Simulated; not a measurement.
Results of a calculation; reference values are marked as such.
Q: Successive ionisation energies (eV) of one element, from differences of total energies of ions in their ground configurations, starting at charge 22: 545.91, 673.87, 705.44, 737.28, 769.40, 868.96, 904.26, 1005.0, 1041.6, 1218.5, 1280.6, 1343.8, 1408.1, 1473.5, 1540.0, 1607.5, 1676.1, 1759.7, 1831.1, 1903.4, 1976.8, 2051.2. Code: a radial shooting solver on a logarithmic mesh with Libxc functionals. Model: Dirac Kohn-Sham, exchange-only PBE, spin-unpolarised, spherical densities, finite nucleus; open shells fill j = l - 1/2 first; Fermi nuclear charge, rms radius 5.6995 fm. Which element is it?

A: Protactinium (Z = 91). The first species listed is Pa22+ in [Xe] 4f14 5d1, the last Pa43+ in [Kr] 4d10 4f2.

Cost: 23 timed runs behind this took 0.11 to 0.16 s of wall time each (median 0.12 s), on one thread (processor not recorded).
